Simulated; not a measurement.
The numbers below are computed, except where a source is named.
All-electron atom: Yb I in [Xe] 4f14 6s1.75 5d0.25 (fractional occupations, a model configuration). Code: a radial shooting solver on a logarithmic mesh with Libxc functionals. Model: Dirac Kohn-Sham, LDA (Slater exchange, Perdew-Wang correlation), spin-unpolarised, spherical densities, finite nucleus; open shells fill j = l - 1/2 first; Fermi nuclear charge, rms radius 5.3108 fm.

Spin-orbit splittings of the eigenvalues, e(l+1/2) - e(l-1/2), with zeta = 2 splitting/(2l+1) and mean radii in bohr:

shell  occ.  splitting (eV)  zeta (eV)  <r> j=l-1/2  <r> j=l+1/2
2p        6            1046      697.2      0.06874      0.07624
3p        6           221.9      147.9       0.2062       0.2203
3d       10           48.53      19.41       0.1936       0.1979
4p        6           50.45      33.63       0.4957       0.5284
4d       10           9.186      3.674       0.5536       0.5652
4f       14           1.319     0.3769       0.7785       0.8050
5p        6           6.135      4.090        1.370        1.492
5d     0.25          0.1834    0.07336        3.651        3.945

Run time: the run behind this took 0.36 s of wall time on one thread (processor not recorded).
